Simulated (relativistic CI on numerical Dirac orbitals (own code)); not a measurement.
## Bk XI: computed level list

Method of calculation: Dirac-Coulomb-Breit CI, orbitals from a KLI potential per configuration, model QED (radiative potential, 1s self-energy scaled to tabulated hydrogen-like ionisation energies), unscaled Slater integrals (own radial code, finite nucleus).

Configuration list (outside the closed core [Xe] 4f14 5d10): 5f5 6s2 6p2, 5f3 6s2 6p4, 5f7 6s2, 5f4 6s 6p4, 5f3 6s2 6p3 7s, 5f3 6s2 6p2 7s2, 5f4 6s2 6p 7s2. The list is cut by size and lacks configurations that can hold low levels.

```csv
No.,Configuration,Term,J,E (eV),%,Landé g,Lifetime (s)
1,5f5(6H°) 6p2(1S),6H°,5/2,0.0000,36,0.447,
2,5f3(4I°) 6p4(3P),6H°,5/2,0.8931,48,0.458,
3,5f5(6H°) 6p2(1S),6H°,7/2,1.0282,32,0.847,2.76e-02
4,5f3(4I°) 6p4(3P),6H°,7/2,1.4849,37,0.792,
5,5f3(4I°) 6p4(3P),6I°,9/2,1.6314,27,0.912,
6,5f5(6F°) 6p2(1S),6F°,5/2,1.8947,18,1.085,1.77e-02
7,5f5(6F°) 6p2(1S),6F°,3/2,1.9250,31,0.947,4.33e-02
8,5f3(4I°) 6p4(3P),6I°,11/2,1.9623,27,0.972,1.21e+00
9,5f5(6H°) 6p2(1S),6H°,9/2,1.9943,23,1.034,3.10e-02
10,5f5(6F°) 6p2(1S),6F°,1/2,2.0437,41,-0.574,7.80e+00
11,5f3(4I°) 6p4(3P),4K°,13/2,2.4262,21,1.024,4.74e-01
12,5f5(6H°) 6p2(1S),6H°,11/2,2.6270,22,1.160,5.73e-02
13,5f5(6F°) 6p2(1S),6F°,7/2,2.7444,20,1.293,2.66e-02
14,5f5(6H°) 6p2(1S),6H°,13/2,3.1549,19,1.183,1.91e-01
15,5f3(4I°) 6p4(3P),4I°,9/2,3.1582,37,0.926,1.96e-02
16,5f5(4I°) 6p2(1S),4I°,15/2,3.2385,14,1.084,
17,5f3(4G°) 6p4(3P),6F°,3/2,3.2623,27,1.120,
18,5f3(2D°) 6p4(3P),4D°,5/2,3.2725,13,1.129,
19,5f3(4F°) 6p4(3P),6D°,1/2,3.3287,42,2.079,
20,5f3(4I°) 6p4(3P),6I°,13/2,3.4028,27,1.056,2.71e-02
21,5f3(4I°) 6p4(3P),6K°,15/2,3.4455,34,1.116,3.56e-02
22,5f3(4I°) 6p4(3P),6H°,11/2,3.5282,17,1.042,1.45e-02
23,5f5(6F°) 6p2(1S),6F°,9/2,3.5630,20,1.333,5.94e-02
24,5f3(4I°) 6p4(3P),4H°,7/2,3.6078,33,0.870,5.25e-03
25,5f3(4F°) 6p4(3P),6D°,3/2,3.6746,20,0.971,
26,5f3(4G°) 6p4(3P),6F°,5/2,3.7628,17,1.079,
27,5f3 6s2 6p4,4I°,9/2,4.0542,16,0.957,1.05e-02
28,5f3 6s2 6p4,4G°,7/2,4.1729,14,1.124,1.80e-02
29,5f5(6H°) 6p2(1S),6H°,15/2,4.1996,19,1.109,2.85e-02
30,5f5(6F°) 6p2(1S),6F°,11/2,4.2009,28,1.374,
31,5f5(4K°) 6p2(1S),4K°,11/2,4.3017,15,0.985,1.16e-02
32,5f3 6s2 6p4,4F°,5/2,4.3053,10,1.314,1.26e-02
33,5f3(2G°) 6p4(3P),4F°,7/2,4.3417,14,1.155,1.75e-02
34,5f3(4G°) 6p4(3P),6F°,1/2,4.3560,52,0.114,2.89e-02
35,5f3(4I°) 6p4(3P),6K°,17/2,4.3752,48,1.179,4.73e-02
36,5f3(4F°) 6p4(1D),4G°,9/2,4.4114,13,1.075,1.15e-02
37,5f5(4L°) 6p2(1S),4L°,13/2,4.4925,19,0.995,1.54e-02
38,5f3(4I°) 6p4(3P),4K°,15/2,4.4966,32,1.097,3.74e-02
39,5f3(4F°) 6p4(3P),6D°,5/2,4.5555,15,1.069,8.50e-03
40,5f5(4F°) 6p2(1S),4F°,3/2,4.5625,21,0.752,5.44e-03
41,5f3(4F°) 6p4(3P),6F°,7/2,4.5798,25,1.368,2.95e-02
42,5f5(4I°) 6p2(1S),4I°,9/2,4.7182,11,1.052,7.76e-03
43,5f3(4F°) 6p4(1D),4G°,11/2,4.7414,19,1.193,1.62e-02
44,5f3 6s2 6p4,4F°,5/2,4.7620,13,1.081,4.92e-03
45,5f3(2G°) 6p4(3P),4H°,13/2,4.8329,27,1.145,1.86e-02
46,5f3(4I°) 6p4(1S),4I°,9/2,5.0022,18,0.976,6.59e-03
47,5f3(4I°) 6p4(1S),4I°,11/2,5.0086,24,0.993,9.64e-03
48,5f3 6s2 6p4,4G°,7/2,5.0416,15,1.160,1.25e-02
49,5f3(4F°) 6p4(3P),4D°,3/2,5.1326,14,1.279,2.95e-02
50,5f5(2P°) 6p2(3P),4D°,1/2,5.1684,35,0.392,4.97e-03
51,5f5(4M°) 6p2(1S),4M°,17/2,5.1744,22,1.013,1.55e-02
52,5f3(4I°) 6p4(3P),6K°,19/2,5.2061,56,1.208,1.14e-01
53,5f5(4G°) 6p2(1S),4G°,7/2,5.2332,10,1.137,7.49e-03
54,5f5(6P°) 6p2(1S),6P°,3/2,5.2364,25,1.994,1.66e-02
55,5f3(4I°) 6p4(3P),4H°,9/2,5.3164,24,1.053,1.49e-02
56,5f3(4F°) 6p4(1D),4G°,5/2,5.3542,22,1.139,1.30e-02
57,5f3(4I°) 6p4(3P),4K°,17/2,5.4095,48,1.156,5.14e-02
58,5f3(2H°) 6p4(3P),4G°,5/2,5.4650,19,1.094,7.40e-03
59,5f3(4I°) 6p4(3P),4I°,13/2,5.4759,28,1.106,9.14e-03
60,5f5(2G°) 6p2(3P),4H°,7/2,5.5933,23,0.896,8.66e-03
61,5f3(4G°) 6p4(3P),6G°,9/2,5.6507,15,1.127,1.44e-02
62,5f3(4F°) 6p4(3P),6G°,11/2,5.6903,17,1.102,5.74e-03
63,5f3(2P°) 6p4(1D),2P°,1/2,5.6907,25,1.780,1.23e-02
64,5f5(4L°) 6p2(1S),4L°,15/2,5.7222,12,1.064,1.30e-02
65,5f3 6s2 6p4,4F°,3/2,5.7750,18,1.276,9.32e-03
66,5f3 6s2 6p4,4G°,9/2,5.8030,14,1.114,1.21e-02
67,5f3(4F°) 6p4(3P),6G°,13/2,5.8400,16,1.138,1.56e-02
68,5f3(4G°) 6p4(3P),6H°,15/2,5.8634,16,1.099,1.91e-02
69,5f3(2H°) 6p4(3P),4G°,7/2,5.9005,19,1.142,1.07e-02
70,5f5(4H°) 6p2(1S),4H°,9/2,5.9485,11,1.031,1.04e-02
```

Energies count from the lowest computed level; ° marks odd parity; lifetimes are radiative, by E1, M1, E2, M2 decay to levels of this space only; some are left blank where a channel outside the calculation adds to the decay or the decay crosses a small, uncertain gap. Percentages are summed over parent terms; the parents shown are those of the largest component, closed shells are left out there.

The mean weight of the leading LS term, summed over parents, in these 70 levels is 24 %, and that of the leading jj configuration (from the same eigenvectors) 53 %, so jj coupling describes them better and the LS labels are nominal.

At this charge transitions that keep the count of f electrons are usually good to a few per cent. Terms inside the open d or f shell come out 10 to 20 % too wide with unscaled integrals. Levels and lines within the n = 5 or 6 shells can be off by up to 10 % or somewhat more, and those that change n by about 2 %, since core polarisation is missing. Levels that differ in their count of f electrons can be misplaced by several ten thousand cm⁻¹, since the correlation energy of f electrons is missing or only estimated; rates across such gaps can be off by orders of magnitude.

LS names give the leading component of a level, which can be under half, so a name can repeat, a term be missing and a line seem to break the LS rules.

The calculation behind this took 36 s (wall time) on one thread (processor not recorded).
